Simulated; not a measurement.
Ligand exchange: Cd(CH3)2 + C2H3FI2 → Cd(CH3)F + C3H6I2

Species: Cd(CH3)2 (dimethylcadmium), singlet; C2H3FI2 `FC(I)CI`, singlet; Cd(CH3)F, singlet; C3H6I2 (1,2-diiodopropane) `CC(I)CI`, singlet. The partners trade CH3 for F: Cd–CH3 and C–F bonds give way to Cd–F and C–CH3.

Shapes, held fixed at every level: PBE0-D4/def2-TZVP. Flexible molecules stand in one conformer, not always the lowest. Programs: an electronic-structure code. Electronic energies: no zero-point or thermal term.

```
               level                   kind  ΔE (kJ/mol)  less CCSD(T)/def2-TZVPP
    SPW92/def2-TZVPP                    LDA       -114.4                    +14.7
r2SCAN-D4/def2-TZVPP               meta-GGA       -128.9                     +0.2
  PBE0-D4/def2-TZVPP          global hybrid       -127.4                     +1.7
        MP2/def2-SVP    perturbation theory       -140.0                    -10.9
      MP2/def2-TZVPP    perturbation theory       -134.2                     -5.1
       CCSD/def2-SVP  coupled cluster or CI       -136.8                     -7.7
  CCSD(T)/def2-TZVPP  coupled cluster or CI       -129.1                      0.0
```

The highest level, CCSD(T)/def2-TZVPP, gives ΔE = -129.1 kJ/mol; the levels span -140.0 to -114.4. The column of differences is taken from that level and isn't an error. No measured value is set beside it here. For atoms past krypton def2 sets carry core potentials with scalar relativity. Outer-core shells of Cd, I are correlated, in sets that cover them unevenly.

Time and hardware: 23 timed runs behind this (inputs of 6 to 11 atoms) took 0.65 s to 6.3 min of wall time each (median 4.1 s), on 2 to 4 threads of AMD EPYC 7R13 (where recorded), plus one NVIDIA H100 GPU for 6 of the runs. Some hosts and some GPUs were shared, so the times are rough. The program was a development build.
